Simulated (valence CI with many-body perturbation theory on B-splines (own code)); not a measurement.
## Hs101+: calculated level list

Method: relativistic CI+MBPT: five valence electrons over a frozen Dirac-Fock core [He], a basis of 9 s, 9 p, 8 d, 6 f, 3 g, 1 h functions for each j, with the one-electron correlation potential Σ1, the two-electron term Σ2, the three-electron term Σ3, Breit, model QED; selected CI, second order for the rest, scaled by the run's own slope (own B-spline code, finite nucleus).

The last digits are not significant, and no measured levels were compared; by estimate large intervals hold to a few tenths of a per cent, small ones and those within an open d or f shell to about a per cent. Among the levels kept, up to 2400 cm⁻¹ of a level comes from second order outside the variational space, and about a tenth of that is noise between levels of different J, which matters for small intervals.

Levels 1 to 43 of 43, with energies above the lowest level, (2s^2 2p1/2^2 2p3/2) J=3/2. "Leading %" is the weight of the configuration and term that name the level; weights of strongly mixed levels are sums over their largest components and can fall short, so below about 35 % the name and the second component can differ from the true leading terms, or belong to a minority configuration. In the jj column 3d3/2^4 stands for four electrons in 3d with j = 3/2. Lifetimes count E1, E2, E3, M1 and M2 decay at the calculated energies, and are blank where another channel may lead or the interval is too uncertain; long ones can be off by a factor of two.

```
No.  Configuration  Term    J  E (eV)  Leading %  Lifetime                      Leading jj     Second component
  1        2s2 2p3   2P°  3/2       0         50                2s^2 2p1/2^2 2p3/2 (100 %)     28 % 2s2 2p3 2D°
  2        2s2 2p3   4S°  3/2    9079         56    168 fs      2s^2 2p1/2 2p3/2^2 (100 %)     44 % 2s2 2p3 2D°
  3        2s2 2p3   2D°  5/2    9093        100    850 fs      2s^2 2p1/2 2p3/2^2 (100 %)                     
  4        2s2 2p3   2P°  1/2    9200        100    316 fs      2s^2 2p1/2 2p3/2^2 (100 %)                     
  5         2s 2p4    4P  5/2    9703         68   5.30 fs      2s 2p1/2^2 2p3/2^2 (100 %)       32 % 2s 2p4 2D
  6         2s 2p4    2S  1/2    9894         66   1.63 fs      2s 2p1/2^2 2p3/2^2 (100 %)       23 % 2s 2p4 4P
  7         2s 2p4    2P  3/2    9897         55    833 as      2s 2p1/2^2 2p3/2^2 (100 %)       34 % 2s 2p4 2D
  8     2s2 2p2 3s    4P  1/2   17935         45    562 as         2s^2 2p1/2^2 3s (100 %)   33 % 2s2 2p2 3s 2S
  9     2s2 2p2 3p   2P°  1/2   18125         48   37.1 fs      2s^2 2p1/2^2 3p1/2 (100 %)  37 % 2s2 2p2 3p 4D°
 10        2s2 2p3   2P°  3/2   18336         50   59.3 fs             2s^2 2p3/2^3 (99 %)     28 % 2s2 2p3 2D°
 11         2s 2p4    4P  3/2   18857         88   1.67 fs        2s 2p1/2 2p3/2^3 (100 %)        8 % 2s 2p4 2D
 12         2s 2p4    2D  5/2   18895         68   1.69 fs        2s 2p1/2 2p3/2^3 (100 %)       32 % 2s 2p4 4P
 13         2s 2p4    2D  3/2   19035         58    708 as        2s 2p1/2 2p3/2^3 (100 %)       41 % 2s 2p4 2P
 14         2s 2p4    2P  1/2   19038         66    702 as        2s 2p1/2 2p3/2^3 (100 %)       34 % 2s 2p4 4P
 15            2p5   2P°  3/2   19728         99    565 as          2p1/2^2 2p3/2^3 (99 %)                     
 16     2s2 2p2 3p   2P°  3/2   20816         36   9.02 fs      2s^2 2p1/2^2 3p3/2 (100 %)  19 % 2s2 2p2 3p 4D°
 17     2s2 2p2 3d    2D  3/2   20954         44    782 as      2s^2 2p1/2^2 3d3/2 (100 %)   31 % 2s2 2p2 3d 4F
 18     2s2 2p2 3d    2D  5/2   21518         38    141 as      2s^2 2p1/2^2 3d5/2 (100 %)   17 % 2s2 2p2 3d 4D
 19     2s2 2p2 4s    4P  1/2   27012         44    861 as          2s^2 2p1/2^2 4s (99 %)   33 % 2s2 2p2 4s 2S
 20     2s2 2p2 3s    4P  3/2   27065         88    966 as     2s^2 2p1/2 2p3/2 3s (100 %)    9 % 2s2 2p2 3s 2P
 21     2s2 2p2 3s    2D  5/2   27077         66    857 as     2s^2 2p1/2 2p3/2 3s (100 %)   34 % 2s2 2p2 3s 4P
 22     2s2 2p2 3s    2P  1/2   27083         66    412 as      2s^2 2p1/2 2p3/2 3s (99 %)   33 % 2s2 2p2 3s 4P
 23     2s2 2p2 4p   2P°  1/2   27086         48   1.36 fs      2s^2 2p1/2^2 4p1/2 (100 %)  37 % 2s2 2p2 4p 4D°
 24     2s2 2p2 3s    2D  3/2   27092         64    444 as     2s^2 2p1/2 2p3/2 3s (100 %)   35 % 2s2 2p2 3s 2P
 25     2s2 2p2 3p   4P°  1/2   27246         50   46.9 fs  2s^2 2p1/2 2p3/2 3p1/2 (100 %)  28 % 2s2 2p2 3p 4D°
 26     2s2 2p2 3p   4D°  3/2   27249         52   44.0 fs  2s^2 2p1/2 2p3/2 3p1/2 (100 %)  24 % 2s2 2p2 3p 2D°
 27     2s2 2p2 3p   2F°  5/2   27254         51   41.5 fs  2s^2 2p1/2 2p3/2 3p1/2 (100 %)  30 % 2s2 2p2 3p 2D°
 28     2s2 2p2 3p   2P°  3/2   27361         43   22.0 fs   2s^2 2p1/2 2p3/2 3p1/2 (99 %)  22 % 2s2 2p2 3p 2D°
 29      2s 2p3 3s   4P°  5/2   27625         50   1.11 fs     2s 2p1/2^2 2p3/2 3s (100 %)   23 % 2s 2p3 3s 6S°
 30      2s 2p3 3s   2P°  3/2   27681         35    470 as      2s 2p1/2^2 2p3/2 3s (99 %)   21 % 2s 2p3 3s 4S°
 31      2s 2p3 3s   2P°  1/2   27797         44    348 as     2s 2p1/2^2 2p3/2 3s (100 %)   28 % 2s 2p3 3s 4D°
 32      2s 2p3 3s   2P°  3/2   27821         41    616 as      2s 2p1/2^2 2p3/2 3s (99 %)   20 % 2s 2p3 3s 4S°
 33      2s 2p3 3p    2D  5/2   27825         28    323 as  2s 2p1/2^2 2p3/2 3p1/2 (100 %)    19 % 2s 2p3 3p 4D
 34      2s 2p3 3p    4P  3/2   27832         30    805 as  2s 2p1/2^2 2p3/2 3p1/2 (100 %)    18 % 2s 2p3 3p 6P
 35      2s 2p3 3p    2P  1/2   27983         37    260 as  2s 2p1/2^2 2p3/2 3p1/2 (100 %)    19 % 2s 2p3 3p 4P
 36      2s 2p3 3p    2D  3/2   27983         37    359 as  2s 2p1/2^2 2p3/2 3p1/2 (100 %)    20 % 2s 2p3 3p 4F
 37     2s2 2p2 4p   2P°  3/2   28196         36   4.99 fs      2s^2 2p1/2^2 4p3/2 (100 %)  19 % 2s2 2p2 4p 4D°
 38         2s 2p4    4P  1/2   28210         43    822 as              2s 2p3/2^4 (100 %)       34 % 2s 2p4 2S
 39     2s2 2p2 4d    2D  3/2   28249         44   1.12 fs      2s^2 2p1/2^2 4d3/2 (100 %)   31 % 2s2 2p2 4d 4F
 40     2s2 2p2 4d    2D  5/2   28490         38    328 as      2s^2 2p1/2^2 4d5/2 (100 %)   17 % 2s2 2p2 4d 4D
 41     2s2 2p2 4f   2F°  5/2   28511         43    621 as      2s^2 2p1/2^2 4f5/2 (100 %)  29 % 2s2 2p2 4f 4G°
 42     2s2 2p2 4f   2F°  7/2   28618         38    646 as      2s^2 2p1/2^2 4f7/2 (100 %)  17 % 2s2 2p2 4f 2G°
 43            2p5   2P°  1/2   28890        100    420 as           2p1/2 2p3/2^4 (100 %)
```

The ionisation energy to 2s2 2p2 3P_0 of the next ion comes out as 37545 eV (NIST: 37500 ± 500 eV (theoretical)). All 43 levels together are meant to be complete up to 28909 eV.

The calculation behind this needed 19 s of wall time on one thread of Arm Neoverse V2. The host was shared with other jobs, which can slow a run.
